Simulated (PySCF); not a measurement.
Species: Cu(SMe2)(CF3), C₃H₆CuF₃S (singlet state).
Cartesian coordinates in Å at the PBE0-D3(BJ)/def2-SVP level; atoms count from 1:
```xyz
14
C3H6CuF3S angstrom
Cu     0.7046    0.3329   -0.9815
S      0.6026    0.2680    1.2601
C      0.2203   -1.4675    1.5941
C     -0.9964    1.0443    1.5908
H     -0.6151   -1.8160    0.9718
H     -0.0118   -1.5943    2.6608
H      1.1219   -2.0446    1.3493
H     -1.7870    0.6045    0.9678
H     -1.2435    0.9410    2.6568
H     -0.8910    2.1095    1.3451
C      0.7189    0.3816   -2.9293
F     -0.3530   -0.2295   -3.5042
F      1.7990   -0.2162   -3.4975
F      0.7114    1.6424   -3.4409
```

The closed-shell ground state was solved at several levels (PySCF, density fitting, gas phase, non-relativistic).

```
                         level  basis functions  HOMO (eV)  LUMO (eV)  gap (eV)  dipole (D)
PBE0/pcSseg-1 (pcSseg-2 on Cu)              229      -6.34      -0.48      5.86        8.95
 PBE/pcSseg-1 (pcSseg-2 on Cu)              229      -5.06      -1.39      3.67        8.29
             wB97X-D/def2-SVPD              238      -8.36       0.84      9.20        9.33
```

(1) What might B3LYP/pcSseg-1 (pcSseg-2 on Cu) (229 basis functions) give for the same quantities?

(2) Over all these levels, which gives the widest orbital gap and which the narrowest?

(3) In the pcSseg-1 (pcSseg-2 on Cu) basis, how does the gap go with the fixed share of exact exchange?

(4) How far do the dipole and the HOMO energy spread over the levels?

## Answers

(1) HOMO -6.18 eV, LUMO -0.71 eV, gap 5.47 eV, dipole 8.85 D.

(2) wB97X-D/def2-SVPD (range-separated hybrid) has the widest, 9.20 eV, and PBE/pcSseg-1 (pcSseg-2 on Cu) (GGA) the narrowest, 3.67 eV. Functional and basis both differ between the two, so the spread mixes both effects.

(3) PBE (0 %) 3.67 eV; B3LYP (20 %) 5.47 eV; PBE0 (25 %) 5.86 eV. Each rise in the share widens the gap here.

(4) The dipole runs from 8.29 to 9.33 D (mean 8.85 D) and the HOMO from -8.36 to -5.06 eV.

Wall-clock times with 14 atoms in the input: B3LYP/pcSseg-1 Cu:pcSseg-2 NMR shielding, 84 s; PBE0/pcSseg-1 Cu:pcSseg-2 NMR shielding, 2.3 min; PBE/pcSseg-1 Cu:pcSseg-2 NMR shielding, 2.8 min; TDDFT wB97X-D/def2-SVPD, 3.2 min. They ran on one thread of AMD EPYC. This isn't a like-for-like benchmark. The hosts were shared, so the times are rough.
